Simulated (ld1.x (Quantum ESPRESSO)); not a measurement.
**Pseudopotential generation for B (Z = 5): PAW, PBE, non-relativistic.**

boron, PAW, made with ld1.x (Quantum ESPRESSO) 7.5 (PBE, non-relativistic). Core [He], reference 2s2 2p0.5 (charge +0.5). Waves: 2s (bound): rcut 1.30, rcutus 1.60 bohr; 2s channel at 0.5 Ry: rcut 1.30, rcutus 1.60 bohr; 2p (bound): rcut 2.80, rcutus 3.55 bohr; 2p channel at 0.4 Ry: rcut 2.80, rcutus 3.55 bohr; 3d channel at -0.1 Ry: rcut 2.55, rcutus 3.10 bohr. Local part: all-electron potential smoothed inside 1.70 bohr (lloc = -1). Core correction: a·sin(br)/r model core, default radius (ld1.x builds one for every PAW set, though the input has nlcc=.false.). Augmentation charge: PSQ, radius 1.40 bohr.

All-electron outer shells of the reference configuration (PBE, non-relativistic, ld1.x):

| shell | level (eV) | outermost node (bohr) | outermost maximum (bohr) |
| --- | --- | --- | --- |
| 2s | -14.13 | 0.46 | 1.48 |
| 2p | -8.09 | – | 1.48 |

What the tests gave:

```
Largest excitation error                  : -5.0 meV (all-electron minus pseudo) for 2s1 2p0, out of 7 test configurations
Lowest eigenvalue of the overlap operator : -1.29 (d channel); it is negative, so in a basis up to 400 Ry S is not positive definite and the file is unfit for use
Density cutoff estimated by the generator : 190 Ry
```

The ghost test of this file was not conclusive. Its overlap operator is not positive definite in a basis up to 400 Ry (lowest eigenvalue d -1.29), so the file is unfit for use: the generalised eigenproblem breaks down once the basis is large enough, and its test numbers describe a broken file.

Generation and tests took about 1.2 s on one core of a shared server CPU.
